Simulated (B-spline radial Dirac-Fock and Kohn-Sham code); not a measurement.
# Core and valence levels of Th¹⁴⁺

System: the Th¹⁴⁺ ion, configuration 1s2 2s2 2p6 3s2 3p6 3d10 4s2 4p6 4d10 4f14 5s2 5p6 5d8; nuclear rms radius 5.7848 fm (A = 232).

Method: Dirac-Fock energy differences between relaxed states, corrected for Breit and QED terms. Computed with an atomic code on a B-spline grid. Correlation energy is missing from these numbers. Energies are counted from the vacuum level. Subshells whose hole state is unreliable or did not converge are left out.

All terms are in eV, carry their sign (relaxation lowers the binding energy) and add up to the binding energy; ⟨r⟩ is the mean radius of the orbital in the initial state.

| subshell | −ε (Koopmans) | relaxation | Gaunt | retardation | QED | binding energy | ⟨r⟩ (bohr) |
| --- | --- | --- | --- | --- | --- | --- | --- |
| K (1s) | 110670.5 | -95.45 | -491.71 | 47.30 | -236.84 | 109893.8 | 0.014 |
| L1 (2s) | 20874.1 | -54.52 | -59.03 | 4.53 | -38.62 | 20726.4 | 0.058 |
| L2 (2p1/2) | 20094.8 | -60.15 | -99.89 | 9.74 | -2.61 | 19941.9 | 0.048 |
| L3 (2p3/2) | 16657.4 | -54.53 | -64.07 | 15.05 | -4.91 | 16548.9 | 0.057 |
| M1 (3s) | 5484.8 | -28.04 | -11.56 | 0.87 | -9.10 | 5437.0 | 0.152 |
| M2 (3p1/2) | 5132.1 | -29.55 | -19.67 | 1.59 | -0.89 | 5083.6 | 0.143 |
| M3 (3p3/2) | 4336.1 | -26.49 | -12.17 | 3.02 | -1.31 | 4299.1 | 0.161 |
| N1 (4s) | 1592.7 | -9.81 | -2.65 | 0.20 | -2.40 | 1578.0 | 0.331 |
| N2 (4p1/2) | 1433.7 | -9.93 | -4.58 | 0.36 | -0.19 | 1419.4 | 0.330 |
| N3 (4p3/2) | 1225.6 | -8.41 | -2.57 | 0.72 | -0.30 | 1215.0 | 0.364 |
| N6 (4f5/2) | 595.0 | -8.84 | 0.06 | -0.08 | 0.16 | 586.3 | 0.365 |
| N7 (4f7/2) | 585.2 | -8.60 | 0.33 | -0.07 | 0.12 | 577.0 | 0.370 |
| O1 (5s) | 531.5 | -1.73 | -0.62 | 0.05 | -0.59 | 528.6 | 0.694 |
| O2 (5p1/2) | 467.2 | -1.62 | -1.02 | 0.08 | -0.04 | 464.6 | 0.720 |
| O3 (5p3/2) | 417.3 | -1.26 | -0.55 | 0.17 | -0.06 | 415.6 | 0.786 |
| O4,5 (5d) | 315.3 | -0.97 | -0.16 | 0.02 | 0.03 | 314.2 | 0.883 |

For the deepest level, K (1s), the Breit terms make up -0.404 % of the binding energy, QED -0.216 % and orbital relaxation -0.087 %.

Spin-orbit splittings: 2p 3393.0 eV, 3p 784.4 eV, 4p 204.4 eV, 4f 9.31 eV, 5p 49.00 eV.

Going to the tabulated ground configuration of the next ion removes an electron from O4,5 (5d), computed at 314.2 eV. NIST lists 310 ± 3 eV as the ionisation energy of this species (theoretical), -4.25 eV from the computed value. Where a p, d or f shell is open in either ion the computed value averages over both j values and all terms, while the table refers to the lowest levels; that difference holds spin-orbit splitting (largest in heavy or highly charged ions), term energies where several electrons share open shells, and correlation, and it can reach 10 % or more.
